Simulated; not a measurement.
Species: Sr2+. Configuration: [Ar] 3d10 4s2 4p5 5p1 (not the ground configuration). Calculated with a radial shooting solver on a logarithmic mesh with Libxc functionals: scalar-relativistic Kohn-Sham, r2SCAN, spin-unpolarised, spherical densities, finite nucleus; meta-GGA in the generalised Kohn-Sham scheme; Fermi nuclear charge, rms radius 4.224 fm.

Unscreened Slater integrals over Kohn-Sham orbitals (cm^-1).

integral,value
"F0(5p,5p)",48381
"F2(5p,5p)",26879
"F0(5p,4p)",60707
"F2(5p,4p)",14409
"G0(5p,4p)",3014.7
"G2(5p,4p)",3916.6
"F0(5p,4s)",61406
"G1(5p,4s)",4485.6
"F0(5p,3d)",64980
"F2(5p,3d)",5000.6
"G1(5p,3d)",1396.4
"G3(5p,3d)",1370.3
"F0(4p,4p)",131960
"F2(4p,4p)",69879
"F0(4p,4s)",139310
"G1(4p,4s)",94421
"F0(4p,3d)",170660
"F2(4p,3d)",37884
"G1(4p,3d)",12379
"G3(4p,3d)",11717
"F0(4s,4s)",148280
"F0(4s,3d)",188540
"G2(4s,3d)",15714
"F0(3d,3d)",403120
"F2(3d,3d)",195990
"F4(3d,3d)",123960

Derived for the open shells (J is the average intra-shell exchange parameter used in DFT+U). 4p: J = F2/5 = 13980 cm^-1. 5p: J = F2/5 = 5376 cm^-1.

Cost: the run behind this took 0.08 s (wall time) on one thread (processor not recorded).
